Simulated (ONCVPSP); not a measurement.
**caesium (Cs): ONCV pseudisation with PBE, fully relativistic reference atom.**

- Element: caesium
- Generator: ONCVPSP 4.0.1
- Type: optimised norm-conserving Vanderbilt (ONCV)
- Functional: PBE
- Relativity: fully relativistic
- Frozen core: [Kr] 4d10
- Valence charge: 9
- Reference configuration: 5s2 5p6 6s1
- Partial waves: 5s+6s: rc 3.10 bohr, ncon 4, nbas 7, qcut 4.2 1/bohr, 2 projectors; 5p: rc 3.00 bohr, ncon 3, nbas 6, qcut 5.2 1/bohr, 3 projectors, debl 2.7 Ha; d scattering state at 0.06 Ha: rc 2.95 bohr, ncon 4, nbas 8, qcut 3.4 1/bohr, 2 projectors, debl 3.3 Ha
- Local potential: polynomial inside 2.85 bohr (lpopt 4, dvloc0 2 Ha)
- Core correction: Teter function, fcfact 3.5, rcfact 1.25

Open shells are filled in proportion to 2j + 1.

In the d channel the program set the typed energies aside and used 0.050, 3.350 Ha (j = l + 1/2; the other j can differ).

All-electron outer shells of the reference configuration (PBE, scalar-relativistic, ld1.x):

```tsv
shell	level (eV)	outermost node (bohr)	outermost maximum (bohr)
5s	-26.73	0.82	1.54
5p	-13.52	0.89	1.79
6s	-2.09	2.11	4.80
```

Calculated quality:

```
Cutoffs needed             : 4.8 Ha and 8.3 Ha (the cutoffs (Ha) at which the residual kinetic energy of the hardest occupied pseudo-wave falls to 1 and 0.1 mHa per electron)
Ghost test                 : no bound ghost flagged; no localised positive-energy state flagged
Largest excitation error   : -11 meV (all-electron minus pseudo) for 5s2 5p5 6s1, out of 4 test configurations
rms error of d²Exc/dni dnj : 6.48 mHa without and 3.14 mHa with the model core
```

Generation and tests took about 9.9 s on one core of a shared server CPU.
